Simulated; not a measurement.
Consider the formal exchange of groups at a Ga–B bond: `[BH2][Ga]([BH2])[F]` + `CC(O)Cl` → `[BH2][Ga]([OH])[F]` + `BC(C)Cl`.

Computed with an electronic-structure code on PBE0-D4/def2-TZVP structures; ΔE is electronic, products minus reactants. CCSD(T)/CBS adds triple-zeta CCSD(T) − MP2 to the extrapolated MP2 energy (def2 sets, frozen cores). DFT in def2-TZVPP. HSE06 is defined as in plane-wave codes. For Ga outer-core shells are correlated without core-valence functions, which leaves a few kJ/mol of doubt a bond. Scalar relativity is left out up to krypton. Each species was taken in one conformer, which may not be the lowest. Close contacts that the SMILES don't draw, and that count in the energies: Cl···B 2.13 Å in `BC(C)Cl`.

CCSD(T)/CBS gives -1.73 eV.

(1) Another level gave -1.73 eV. Which?
A. HSE06/def2-TZVPP
B. r2SCAN-D4/def2-TZVPP
C. SCS-MP2/def2-TZVPP
D. HF/def2-TZVPP

Largest T1 diagnostic among the species: 0.014.

## Answers

(1) B. r2SCAN-D4 -1.73, HSE06 -1.65, HF/def2-TZVPP -1.49, SCS-MP2/def2-TZVPP -1.80 eV.

At CCSD(T), def2-SVP lies +0.04 eV from the extrapolated value and def2-TZVPP −0.01 eV. Leaving LDA and LC-ωPBE aside and taking each functional with its dispersion term where it has one, the values, not all of them listed here, spread over 0.13 eV, from PBE-QIDH to ωB97X-V. LDA lies −0.09 eV from PBE without D4. In def2-TZVPP, CCSD(T) changes the Hartree–Fock value by −0.24 eV (the triples alone add −0.05 eV) and MP2 changes it by −0.41 eV.

CCSD(T)/CBS has its own doubt, a few kJ/mol and more with outer-core shells, so smaller differences from it don't rank the levels.

Wall-clock times of runs on species here (7 to 10 atoms): PBE0-D4/def2-TZVPP single point (4 runs), 2.9 to 6 s each; CCSD(T)/def2-SVP single point (4 runs), 5 to 11 s each; PBE0-D4/def2-TZVP relaxation (4 runs), 25 to 56 s each; PBE0-D4/def2-TZVP vibrational analysis (4 runs), 99 s to 4.3 min each. They ran on 2 threads of various Arm Neoverse and Intel Xeon processors. The hosts were shared with other jobs. The program was a development build.
